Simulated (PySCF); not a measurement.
Here is a job for PySCF.
```python
from pyscf import gto, scf, mp

mol = gto.Mole()
mol.atom = '''
    C    -0.190241    0.130603    1.423309
    C    -0.004990    0.116648    0.059086
    H    -0.287449    1.056326    1.975773
    H    -0.207554   -0.779681    2.011697
    C     0.086767    1.204930   -0.780612
    H     0.177322    1.091179   -1.855013
    H    -0.032235    2.217556   -0.417331
    C     0.103564   -1.248710   -0.600348
    H     0.366004   -2.021010    0.126191
    H    -0.848143   -1.536620   -1.061734
    H     0.861453   -1.248571   -1.388200
'''
mol.basis = 'def2-svp'
mol.charge = -1
mol.spin = 0
mol.verbose = 4
mol.build()

mf = scf.RHF(mol)
mf.kernel()

pt = mp.MP2(mf, frozen=4)
pt.kernel()
print('E(MP2) = %.10f' % pt.e_tot)
```

Problem. What does this run give for the nuclear repulsion energy, SCF-reference Mulliken (on the basis functions themselves) charges in atom order, total energy, SCF-reference HOMO energy, SCF-reference HOMO-LUMO gap, number of basis functions?

Solution. 
The nuclear repulsion energy is 112.8504 Eh, the SCF-reference Mulliken (on the basis functions themselves) charges in atom order is C1 -0.32, C2 -0.08, H3 -0.07, H4 -0.08, C5 -0.33, H6 -0.08, H7 -0.07, C8 0.07, H9 -0.02, H10 -0.01, H11 -0.02 and the total energy is -155.899571 Ha. The SCF-reference HOMO energy is -0.04 eV. The SCF-reference HOMO-LUMO gap comes out as 9.57 eV and the number of basis functions comes out as 91. As def2-SVP has no diffuse functions, the HOMO energy and above all the gap of this anion are marks of the small basis, not converged values.
